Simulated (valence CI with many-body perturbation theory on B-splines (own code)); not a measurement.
Rn45+: E2, M1 decay

Computed by relativistic CI+MBPT: five valence electrons over a frozen Dirac-Fock core [Kr], radial functions for each j: 7 s, 7 p, 8 d, 6 f, 4 g, 1 h, with the one-electron correlation potential Σ1, the two-electron term Σ2, the three-electron term Σ3, Breit, model QED; selected CI, second order for the rest (own B-spline code, finite nucleus).

The last digits are not significant, and no measured levels were compared; by estimate large intervals hold to a few tenths of a per cent, small ones and those within an open d or f shell to about a per cent. The list stops below the first excitations out of the core. Only levels of the ground parity were solved; by the run's estimate the other parity begins above the list, which can be wrong where configurations are misplaced.

Lines 1 to 50 of 120 in falling wavelength, among levels below 1321400 cm⁻¹, chosen from the decays that carry over 1 % of a level's rate. Wavelengths and rates use the calculated energies. Electric multipoles are in the length gauge, E1 and E2 with the static RPA response of the core. Weak lines are less certain than strong ones. Lines between different terms over intervals too small for the method are left out, as are lines whose strength nearly cancels. The highest levels of a list are the least certain. Branching is blank where the lifetime is uncertain.

Levels are named by their leading jj configuration (3d3/2^4 stands for four electrons in 3d with j = 3/2), which in mixed levels can hold well under half, so a name can repeat and another be missing. Letters in brackets count levels of one name in rising energy.

| λ vac (nm) | Upper | Lower | Type | A (s⁻¹) | Branch % |
| --- | --- | --- | --- | --- | --- |
| 1041 | (4d3/2^3 4d5/2^2) J=11/2 | (4d3/2^3 4d5/2^2) J=7/2 [a] | E2 | 3.00e-07 |  |
| 556.5 | (4d3/2^3 4d5/2^2) J=9/2 | (4d3/2^3 4d5/2^2) J=11/2 | M1 | 4.40e+01 | 10.2 |
| 362.6 | (4d3/2^3 4d5/2^2) J=9/2 | (4d3/2^3 4d5/2^2) J=7/2 [a] | M1 | 1.85e+02 | 42.8 |
| 286.5 | (4d3/2^3 4d5/2^2) J=5/2 [b] | (4d3/2^3 4d5/2^2) J=3/2 [a] | M1 | 2.87e+02 | 2.1 |
| 205.1 | (4d3/2^3 4d5/2^2) J=1/2 | (4d3/2^3 4d5/2^2) J=3/2 [a] | M1 | 2.30e+03 | 77.4 |
| 174.9 | (4d3/2^3 4d5/2^2) J=7/2 [b] | (4d3/2^3 4d5/2^2) J=7/2 [a] | M1 | 3.43e+02 | 2.3 |
| 120.4 | (4d3/2^3 4d5/2^2) J=3/2 [b] | (4d3/2^3 4d5/2^2) J=5/2 [b] | M1 | 9.79e+02 | 1.7 |
| 116.0 | (4d3/2^3 4d5/2^2) J=5/2 [b] | (4d3/2^3 4d5/2^2) J=5/2 [a] | M1 | 4.26e+03 | 30.6 |
| 88.79 | (4d3/2^2 4d5/2^3) J=3/2 [c] | (4d3/2^2 4d5/2^3) J=5/2 [c] | M1 | 5.24e+03 | 2.1 |
| 84.76 | (4d3/2^3 4d5/2^2) J=3/2 [b] | (4d3/2^3 4d5/2^2) J=3/2 [a] | M1 | 2.90e+03 | 5.1 |
| 60.00 | (4d3/2^2 4d5/2^3) J=5/2 [d] | (4d3/2^2 4d5/2^3) J=5/2 [b] | M1 | 9.29e+03 | 2.2 |
| 59.08 | (4d3/2^3 4d5/2^2) J=3/2 [b] | (4d3/2^3 4d5/2^2) J=5/2 [a] | M1 | 2.22e+03 | 3.9 |
| 49.35 | (4d3/2^2 4d5/2^3) J=1/2 [a] | (4d3/2^3 4d5/2^2) J=3/2 [b] | M1 | 5.48e+04 | 6.0 |
| 49.04 | (4d3/2^2 4d5/2^3) J=5/2 [d] | (4d3/2^2 4d5/2^3) J=7/2 [a] | M1 | 9.89e+03 | 2.3 |
| 47.41 | (4d3/2^2 4d5/2^3) J=3/2 [a] | (4d3/2^3 4d5/2^2) J=3/2 [b] | M1 | 2.48e+04 | 2.0 |
| 46.68 | (4d3/2^2 4d5/2^3) J=5/2 [b] | (4d3/2^3 4d5/2^2) J=3/2 [b] | M1 | 3.09e+04 | 4.4 |
| 39.84 | (4d3/2^2 4d5/2^3) J=5/2 [c] | (4d3/2^3 4d5/2^2) J=3/2 [b] | M1 | 1.63e+05 | 18.9 |
| 39.64 | (4d3/2^2 4d5/2^3) J=3/2 [b] | (4d3/2^3 4d5/2^2) J=3/2 [b] | M1 | 3.45e+03 | 1.0 |
| 39.15 | (4d3/2^2 4d5/2^3) J=9/2 [a] | (4d3/2^3 4d5/2^2) J=7/2 [b] | M1 | 6.26e+04 | 12.7 |
| 38.46 | (4d3/2^2 4d5/2^3) J=7/2 [a] | (4d3/2^3 4d5/2^2) J=5/2 [b] | M1 | 1.14e+05 | 15.6 |
| 38.39 | (4d3/2^2 4d5/2^3) J=5/2 [a] | (4d3/2^3 4d5/2^2) J=3/2 [a] | M1 | 2.86e+04 | 2.2 |
| 37.54 | (4d3/2 4d5/2^4) J=3/2 [a] | (4d3/2^2 4d5/2^3) J=1/2 [b] | M1 | 2.64e+04 | 1.6 |
| 37.51 | (4d3/2^2 4d5/2^3) J=5/2 [a] | (4d3/2^3 4d5/2^2) J=7/2 [a] | M1 | 8.42e+04 | 6.5 |
| 36.91 | (4d3/2^3 4d5/2^2) J=5/2 [a] | (4d3/2^4 4d5/2) J=5/2 | M1 | 6.37e+05 | 100.0 |
| 36.78 | (4d3/2^2 4d5/2^3) J=1/2 [a] | (4d3/2^3 4d5/2^2) J=1/2 | M1 | 2.52e+05 | 27.5 |
| 36.57 | (4d3/2^2 4d5/2^3) J=7/2 [a] | (4d3/2^3 4d5/2^2) J=9/2 | M1 | 1.65e+05 | 22.5 |
| 36.30 | (4d3/2^2 4d5/2^3) J=1/2 [b] | (4d3/2^3 4d5/2^2) J=3/2 [b] | M1 | 1.86e+04 | 3.0 |
| 35.79 | (4d3/2^2 4d5/2^3) J=11/2 | (4d3/2^3 4d5/2^2) J=9/2 | M1 | 7.15e+04 | 14.5 |
| 35.69 | (4d3/2^2 4d5/2^3) J=3/2 [a] | (4d3/2^3 4d5/2^2) J=1/2 | M1 | 6.08e+04 | 4.9 |
| 35.58 | (4d3/2 4d5/2^4) J=7/2 [a] | (4d3/2^2 4d5/2^3) J=5/2 [c] | M1 | 1.18e+05 | 8.8 |
| 35.57 | (4d3/2^2 4d5/2^3) J=5/2 [b] | (4d3/2^3 4d5/2^2) J=7/2 [b] | M1 | 7.33e+04 | 10.5 |
| 35.08 | (4d3/2^2 4d5/2^3) J=9/2 [a] | (4d3/2^3 4d5/2^2) J=9/2 | M1 | 6.05e+03 | 1.2 |
| 35.08 | (4d3/2 4d5/2^4) J=5/2 [a] | (4d3/2^2 4d5/2^3) J=3/2 [a] | M1 | 1.42e+05 | 7.2 |
| 34.91 | (4d3/2 4d5/2^4) J=9/2 | (4d3/2^2 4d5/2^3) J=7/2 [c] | M1 | 9.51e+04 | 9.9 |
| 34.38 | (4d3/2 4d5/2^4) J=3/2 [a] | (4d3/2^2 4d5/2^3) J=5/2 [c] | M1 | 1.32e+05 | 7.9 |
| 34.02 | (4d3/2 4d5/2^4) J=7/2 [a] | (4d3/2^2 4d5/2^3) J=9/2 [b] | M1 | 1.09e+05 | 8.0 |
| 34.01 | (4d3/2^2 4d5/2^3) J=3/2 [a] | (4d3/2^3 4d5/2^2) J=5/2 [b] | M1 | 2.16e+05 | 17.3 |
| 33.64 | (4d3/2^2 4d5/2^3) J=5/2 [b] | (4d3/2^3 4d5/2^2) J=5/2 [b] | M1 | 2.51e+05 | 36.0 |
| 33.63 | (4d3/2^2 4d5/2^3) J=11/2 | (4d3/2^3 4d5/2^2) J=11/2 | M1 | 4.22e+05 | 85.5 |
| 33.22 | (4d3/2^2 4d5/2^3) J=7/2 [a] | (4d3/2^3 4d5/2^2) J=7/2 [a] | M1 | 2.65e+05 | 36.1 |
| 33.01 | (4d3/2 4d5/2^4) J=5/2 [b] | (4d3/2^2 4d5/2^3) J=7/2 [c] | M1 | 6.72e+04 | 6.3 |
| 33.00 | (4d3/2^2 4d5/2^3) J=9/2 [a] | (4d3/2^3 4d5/2^2) J=11/2 | M1 | 1.65e+05 | 33.4 |
| 32.86 | (4d3/2 4d5/2^4) J=11/2 | (4d3/2^2 4d5/2^3) J=9/2 [b] | M1 | 9.73e+04 | 9.2 |
| 32.79 | (4d3/2^2 4d5/2^3) J=9/2 [b] | (4d3/2^3 4d5/2^2) J=7/2 [b] | M1 | 7.44e+04 | 9.2 |
| 32.08 | (4d3/2^2 4d5/2^3) J=5/2 [a] | (4d3/2^3 4d5/2^2) J=5/2 [a] | M1 | 1.18e+06 | 91.0 |
| 31.99 | (4d3/2^2 4d5/2^3) J=7/2 [b] | (4d3/2^3 4d5/2^2) J=7/2 [b] | M1 | 8.49e+04 | 34.0 |
| 31.99 | (4d3/2^2 4d5/2^3) J=9/2 [a] | (4d3/2^3 4d5/2^2) J=7/2 [a] | M1 | 2.58e+05 | 52.5 |
| 31.64 | (4d3/2^3 4d5/2^2) J=7/2 [a] | (4d3/2^4 4d5/2) J=5/2 | M1 | 3.01e+05 | 99.7 |
| 31.46 | (4d3/2 4d5/2^4) J=7/2 [a] | (4d3/2^2 4d5/2^3) J=5/2 [b] | M1 | 2.17e+05 | 16.1 |
| 31.46 | (4d3/2^2 4d5/2^3) J=5/2 [c] | (4d3/2^3 4d5/2^2) J=7/2 [b] | M1 | 2.56e+05 | 29.7 |

Timing: the run behind this took 4.1 min of wall time on one thread of Arm Neoverse V1. The host was shared with other jobs, which can slow a run.
